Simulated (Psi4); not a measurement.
Intended: Rh (SMILES [Rh]), quartet (core potentials on Rh), BLYP/def2-SV(P) in Psi4.

Psi4 was given this input:
```
memory 2 GB

molecule {
0 4
Rh    0.00000000    0.00000000    0.00000000
Rh    0.00000000    0.00000000    0.00000000
}

set basis def2-sv(p)
set reference uks

energy('blyp')
print_variables()
```

What the program printed (banner, timings and long lists left out):

```
Traceback (most recent call last):
  File "psi4", line 375, in <module>
  File "<string>", line 15, in <module>
  File "site-packages/psi4/driver/molutil.py", line 285, in geometry
  File "site-packages/qcelemental/molparse/from_string.py", line 277, in from_string
  File "site-packages/qcelemental/molparse/from_arrays.py", line 97, in from_input_arrays
  File "site-packages/qcelemental/molparse/from_arrays.py", line 352, in from_arrays
  File "site-packages/qcelemental/molparse/from_arrays.py", line 612, in validate_and_fill_geometry

qcelemental.exceptions.ValidationError: Following atoms are too close: [(0, np.int64(1), np.float64(0.0))]

Printing out the relevant lines from the Psithon --> Python processed input file:
    from psi4.driver.wrapper_database import database, db, DB_RGT, DB_RXN
    from psi4.driver.wrapper_autofrag import auto_fragments
    psi4_io = core.IOManager.shared_object()
    core.set_memory_bytes(2000000000)

--> geometry("""
    0 4
    Rh    0.00000000    0.00000000    0.00000000
    Rh    0.00000000    0.00000000    0.00000000
    """)
    core.IO.set_default_namespace("")

!---------------------------------------------------------------------!
!                                                                     !
!  Following atoms are too close: [(0, np.int64(1), np.float64(0.0))] !
!                                                                     !
!---------------------------------------------------------------------!
```

Task: Diagnose this run.

Result: The line of atom 1 was pasted twice. The program stops before any SCF cycle: `qcelemental.exceptions.ValidationError: Following atoms are too close: [(0, np.int64(1), np.float64(0.0))]`. Mend: delete the second copy.
```diff
 0 4
-Rh    0.00000000    0.00000000    0.00000000
```
The mended run converges to -110.42094 Eh.
